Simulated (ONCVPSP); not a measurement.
# Plane-wave convergence, ONCV potential for Cu (Z = 29)

copper (Cu), optimised norm-conserving Vanderbilt (ONCV), made with ONCVPSP 4.0.1 (PBE, non-relativistic). Core [Ne], reference 3s2 3p6 3d10 4p1. Waves: 3s: rc 0.90 bohr, ncon 4, nbas 9, qcut 13 1/bohr, 3 projectors, debl 3.7 Ha; 3p+4p: rc 1.25 bohr, ncon 3, nbas 7, qcut 12.6 1/bohr, 2 projectors; 3d: rc 1.60 bohr, ncon 4, nbas 8, qcut 10.2 1/bohr, 2 projectors, debl 3.5 Ha. Local part: polynomial inside 0.70 bohr (lpopt 2, dvloc0 3 Ha). Core correction: Teter function fitted to the true core (icmod 2), fcfact 0.35.

In the s channel the program set the typed energies aside and used -4.154, 0.250, 3.950 Ha.

Task: For each optimised wave give the share of its norm inside rc, the residual kinetic energy above qcut (Ha) and the cutoffs (Ha) for errors of 10, 1, 0.1 and 0.01 mHa per electron.

Result:

```tsv
wave	norm inside rc	residual KE	10 mHa	1 mHa	0.1 mHa	0.01 mHa
3s	0.772	1.3e-05	52.6	65.4	75.3	89.9
s projector 2	0.013	1.1e-06	29.3	49.5	64.0	75.0
s projector 3	0.023	6.0e-06	41.8	58.8	71.9	81.9
3p	0.928	2.8e-09	35.6	45.5	54.0	61.4
4p	0.010	1.1e-10	18.1	29.8	40.4	49.8
3d	0.853	4.5e-06	34.8	40.9	45.6	49.9
d projector 2	0.210	4.8e-05	38.4	45.0	50.3	101.3
```

The occupied waves need 65 Ha and 75 Ha for 1 and 0.1 mHa.

Cost: the ONCVPSP run behind this needed 6.9 s of wall time on one thread (processor not recorded).
